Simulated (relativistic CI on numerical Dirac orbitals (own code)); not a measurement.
**Sensitivity of the levels of Mc67+ to α and to the nuclear radius**

Method of calculation: Dirac-Coulomb-Breit CI, orbitals from a KLI potential per configuration, derivatives by finite differences, unscaled Slater integrals, QED left out (own radial code, finite nucleus).

Configurations in the expansion (outside the closed core [Ar] 3d10): 4s²4p⁶4d¹⁰4f², 4s²4p⁶4d⁹4f³, 4s²4p⁶4d¹⁰4f5s, 4s²4p⁵4d¹⁰4f³, 4s²4p⁶4d¹⁰5s², 4s²4p⁶4d¹⁰4f5p, 4s²4p⁶4d⁹4f²5s, 4s4p⁶4d¹⁰4f³. Levels of other configurations are missing.

With x = (α/α₀)² − 1 an excitation energy changes as ω = ω₀ + qx; K = 2q/ω₀ is the relative enhancement. Terms are leading LS components, so labels can repeat. The field-shift factor is F = δν/δ⟨r²⟩ for the transition from the lowest level.

Lowest level 4s²4p⁶4d¹⁰4f² ³H4.

```
            Level  ω₀ (cm⁻¹)  q (cm⁻¹)  F (GHz/fm²)
4s²4p⁶4d¹⁰4f² ³F2      57659      6866         6.17
4s²4p⁶4d¹⁰4f² ³P0     207965     16350         23.7
4s²4p⁶4d¹⁰4f² ³H5     417207    392300          184
4s²4p⁶4d¹⁰4f² ¹G4     444635    392700          187
4s²4p⁶4d¹⁰4f² ³F3     450178    396100          188
4s²4p⁶4d¹⁰4f² ¹I6     516779    393700          194
4s²4p⁶4d¹⁰4f² ³P2     520413    394800          193
4s²4p⁶4d¹⁰4f² ³P1     563374    401100          198
4s²4p⁶4d¹⁰4f² ³H6     866192    777400          369
4s²4p⁶4d¹⁰4f² ³F4     876968    787700          373
4s²4p⁶4d¹⁰4f² ¹D2     958017    788600          380
4s²4p⁶4d¹⁰4f² ¹S0    1105838    784600          391
4s²4p⁶4d⁹4f³ ³G°4    3300998     31810          748
```

At this charge energies of transitions that change n are usually good to better than 1 %, and those within a shell (Δn = 0) to a few per cent.

(1) Which transition from the lowest level has the largest |K|?

Answers

(1) 4s²4p⁶4d¹⁰4f² ³H5 at 417207 cm⁻¹, K = 1.88.
